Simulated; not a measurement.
Si(NMeEt)Me3 (C₆H₁₇NSi). Charge 0, multiplicity 3. Geometry PBE-D4/def2-SVP, that of the neutral singlet; atoms count from 1.

```xyz
25

Si    0.2391   -0.8999    0.3394
N    -0.8373    0.4057   -0.1713
C    -1.5596    0.2862   -1.4239
C    -0.7001    1.7697    0.3202
C     0.3376    2.6349   -0.4111
H    -2.5719    0.7498   -1.3468
H    -1.0510    0.7647   -2.2983
H    -1.7125   -0.7804   -1.6871
H    -1.6975    2.2682    0.2588
H    -0.4492    1.7398    1.4016
H     0.3450    3.6719   -0.0154
H     1.3596    2.2185   -0.2914
H     0.1271    2.6956   -1.4987
C     0.8830   -0.4947    2.0691
H     1.4957   -1.3408    2.4434
H     0.0528   -0.3352    2.7871
H     1.5268    0.4083    2.0776
C     1.7103   -1.1254   -0.8399
H     2.3445   -1.9873   -0.5432
H     2.3515   -0.2200   -0.8574
H     1.3628   -1.3086   -1.8781
C    -0.7388   -2.5202    0.3815
H    -1.0914   -2.8264   -0.6248
H    -1.6257   -2.4322    1.0414
H    -0.1004   -3.3422    0.7673
```

At PBE0-D4/def2-TZVP a singlet of charge 0 lies 5.68 eV below the triplet at the same geometry.

Q: Estimate the Mulliken populations from the PBE0/def2-TZVP orbitals of the program.

A: 
```tsv
atom	charge (e)	spin (α − β)
Si1	0.13	0.12
N2	0.10	0.80
C3	0.20	-0.57
C4	0.03	-0.21
C5	-0.18	-0.13
H6	-0.04	0.27
H7	-0.12	0.41
H8	-0.03	0.22
H9	-0.01	0.19
H10	0.04	0.13
H11	0.05	0.11
H12	0.03	0.12
H13	0.00	0.16
C14	-0.28	-0.21
H15	0.09	0.07
H16	0.06	0.09
H17	0.05	0.11
C18	-0.22	-0.13
H19	0.05	0.12
H20	0.05	0.11
H21	0.00	0.16
C22	-0.18	-0.25
H23	0.05	0.11
H24	0.05	0.10
H25	0.07	0.09
```
Mulliken values depend strongly on the basis.

Q: Where does the spin sit?

A: Summed by element: Si 0.12, N 0.80, C -1.50, H 2.57, of 2 unpaired in all. Largest on single atoms: N2 0.80, C3 -0.57, H7 0.41.

Q: And the Mayer bond orders between heavy atoms (over 0.3)?

A: Si1–N2 0.86 (1.77 Å); Si1–C14 0.95 (1.89 Å); Si1–C18 0.93 (1.90 Å); Si1–C22 0.90 (1.89 Å); N2–C3 0.98 (1.45 Å); N2–C4 0.94 (1.46 Å); C4–C5 1.06 (1.54 Å).
